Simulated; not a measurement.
All-electron atom: Pa45+ in [Kr] 4d10.

Method: Dirac Kohn-Sham, PBEsol, spin-unpolarised, spherical densities, finite nucleus; Fermi nuclear charge, rms radius 5.6995 fm; computed with a radial shooting solver on a logarithmic mesh with Libxc functionals.

Energy parts (eV):
total: -707036.32
kinetic: 866949.99
electron-nucleus: -1724252.71
Hartree: 160551.77
exchange-correlation: -10285.37

Orbitals (lengths in bohr, moments of r in powers of bohr; <r^-3> diverges for s and p1/2; r(max) is where P^2 peaks):
orbital	occ.	eigenvalue (eV)	<r^-3>	<r^2>	r(max)	<1/r>
1s1/2	2	-114630.4	-	0.0002704	0.008293	120.1
2s1/2	2	-22982.66	-	0.003991	0.04940	30.29
2p1/2	2	-22247.22	-	0.002753	0.03533	30.27
2p3/2	4	-18624.99	33940	0.003919	0.04414	22.50
3s1/2	2	-7282.950	-	0.02547	0.1390	11.12
3p1/2	2	-6949.210	-	0.02287	0.1287	11.03
3p3/2	4	-6104.245	8540	0.02873	0.1459	8.986
3d3/2	4	-5572.247	1511	0.02156	0.1124	8.865
3d5/2	6	-5399.530	1172	0.02310	0.1170	8.450
4s1/2	2	-3147.477	-	0.1060	0.2998	5.117
4p1/2	2	-2997.976	-	0.1040	0.2945	5.033
4p3/2	4	-2737.079	2719	0.1237	0.3235	4.334
4d3/2	4	-2501.780	474.1	0.1166	0.3072	4.205
4d5/2	6	-2449.344	362.0	0.1221	0.3151	4.062

The highest occupied level is 4d5/2 at -2449.3 eV. The density falls to 0.001 e/bohr^3 at r = 0.92 bohr. Summed over all electrons, <r^2> = 2.580 bohr^2, which gives a Langevin (diamagnetic) susceptibility term of -2.04 x 10^-6 cm^3/mol.

The run behind this took 0.1 s of wall time on one thread (processor not recorded).
